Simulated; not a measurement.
Hf+, configuration [Kr] 4d10 4f14 5s2 5p5.75 5d1 6s2 5f0.25 (fractional occupations, a model configuration).

All-electron calculation, Dirac Kohn-Sham, BP86, spin-unpolarised, spherical densities, point nucleus; open shells fill j = l - 1/2 first. Program: a radial shooting solver on a logarithmic mesh with Libxc functionals.

Energy parts (eV):
part                       energy
total                  -410864.50
kinetic                 459703.98
electron-nucleus      -1022467.64
Hartree                 160368.60
exchange-correlation     -8469.44

Orbitals (lengths in bohr, moments of r in powers of bohr; r(max) is where P^2 peaks):
[
 {"orbital": "1s1/2", "occ.": "2", "eigenvalue (eV)": "-65221.90", "r(max)": "0.01190", "<1/r>": "83.86", "small-component weight": "7.34e-02"},
 {"orbital": "2s1/2", "occ.": "2", "eigenvalue (eV)": "-11156.64", "r(max)": "0.06824", "<1/r>": "20.32", "small-component weight": "1.65e-02"},
 {"orbital": "2p1/2", "occ.": "2", "eigenvalue (eV)": "-10655.46", "r(max)": "0.05091", "<1/r>": "20.28", "small-component weight": "1.66e-02"},
 {"orbital": "2p3/2", "occ.": "4", "eigenvalue (eV)": "-9463.045", "r(max)": "0.05753", "<1/r>": "17.23", "small-component weight": "1.51e-02"},
 {"orbital": "3s1/2", "occ.": "2", "eigenvalue (eV)": "-2551.267", "r(max)": "0.1924", "<1/r>": "7.454", "small-component weight": "5.41e-03"},
 {"orbital": "3p1/2", "occ.": "2", "eigenvalue (eV)": "-2329.174", "r(max)": "0.1803", "<1/r>": "7.368", "small-component weight": "5.35e-03"},
 {"orbital": "3p3/2", "occ.": "4", "eigenvalue (eV)": "-2073.651", "r(max)": "0.1940", "<1/r>": "6.581", "small-component weight": "4.92e-03"},
 {"orbital": "3d3/2", "occ.": "4", "eigenvalue (eV)": "-1697.942", "r(max)": "0.1524", "<1/r>": "6.472", "small-component weight": "4.80e-03"},
 {"orbital": "3d5/2", "occ.": "6", "eigenvalue (eV)": "-1642.226", "r(max)": "0.1562", "<1/r>": "6.284", "small-component weight": "4.68e-03"},
 {"orbital": "4s1/2", "occ.": "2", "eigenvalue (eV)": "-523.5800", "r(max)": "0.4377", "<1/r>": "3.124", "small-component weight": "1.76e-03"},
 {"orbital": "4p1/2", "occ.": "2", "eigenvalue (eV)": "-432.6154", "r(max)": "0.4383", "<1/r>": "3.013", "small-component weight": "1.68e-03"},
 {"orbital": "4p3/2", "occ.": "4", "eigenvalue (eV)": "-374.1482", "r(max)": "0.4673", "<1/r>": "2.739", "small-component weight": "1.51e-03"},
 {"orbital": "4d3/2", "occ.": "4", "eigenvalue (eV)": "-224.7347", "r(max)": "0.4659", "<1/r>": "2.519", "small-component weight": "1.32e-03"},
 {"orbital": "4d5/2", "occ.": "6", "eigenvalue (eV)": "-214.0326", "r(max)": "0.4752", "<1/r>": "2.453", "small-component weight": "1.27e-03"},
 {"orbital": "5s1/2", "occ.": "2", "eigenvalue (eV)": "-78.8474", "r(max)": "1.015", "<1/r>": "1.187", "small-component weight": "3.74e-04"},
 {"orbital": "5p1/2", "occ.": "2", "eigenvalue (eV)": "-52.9405", "r(max)": "1.096", "<1/r>": "1.056", "small-component weight": "3.02e-04"},
 {"orbital": "5p3/2", "occ.": "3.75", "eigenvalue (eV)": "-44.9961", "r(max)": "1.182", "<1/r>": "0.9609", "small-component weight": "2.60e-04"},
 {"orbital": "4f5/2", "occ.": "6", "eigenvalue (eV)": "-29.8429", "r(max)": "0.4519", "<1/r>": "1.937", "small-component weight": "8.46e-04"},
 {"orbital": "4f7/2", "occ.": "8", "eigenvalue (eV)": "-28.0942", "r(max)": "0.4572", "<1/r>": "1.906", "small-component weight": "8.25e-04"},
 {"orbital": "6s1/2", "occ.": "2", "eigenvalue (eV)": "-13.3457", "r(max)": "2.681", "<1/r>": "0.4183", "small-component weight": "5.54e-05"},
 {"orbital": "5d3/2", "occ.": "1", "eigenvalue (eV)": "-13.0700", "r(max)": "1.582", "<1/r>": "0.6307", "small-component weight": "1.13e-04"},
 {"orbital": "5d5/2", "occ.": "0", "eigenvalue (eV)": "-12.4630", "r(max)": "1.629", "<1/r>": "0.6102", "small-component weight": "1.06e-04"},
 {"orbital": "6p1/2", "occ.": "0", "eigenvalue (eV)": "-8.6112", "r(max)": "3.217", "<1/r>": "0.3429", "small-component weight": "3.80e-05"},
 {"orbital": "6p3/2", "occ.": "0", "eigenvalue (eV)": "-7.7958", "r(max)": "3.453", "<1/r>": "0.3199", "small-component weight": "3.40e-05"},
 {"orbital": "7s1/2", "occ.": "0", "eigenvalue (eV)": "-3.9811", "r(max)": "6.909", "<1/r>": "0.1670", "small-component weight": "1.09e-05"},
 {"orbital": "6d3/2", "occ.": "0", "eigenvalue (eV)": "-3.0587", "r(max)": "6.287", "<1/r>": "0.1717", "small-component weight": "1.16e-05"},
 {"orbital": "6d5/2", "occ.": "0", "eigenvalue (eV)": "-3.0082", "r(max)": "6.565", "<1/r>": "0.1674", "small-component weight": "1.11e-05"},
 {"orbital": "5f5/2", "occ.": "0.25", "eigenvalue (eV)": "-1.8155", "r(max)": "10.30", "<1/r>": "0.1051", "small-component weight": "2.58e-06"},
 {"orbital": "5f7/2", "occ.": "0", "eigenvalue (eV)": "-1.8150", "r(max)": "10.30", "<1/r>": "0.1050", "small-component weight": "2.59e-06"}
]

The highest occupied level is 5f5/2 at -1.816 eV. The configuration is held as typed, so some empty levels lie below it. The density falls to 0.001 e/bohr^3 at r = 4.51 bohr.

Cost: the calculation behind this took 0.23 s on one thread (processor not recorded).
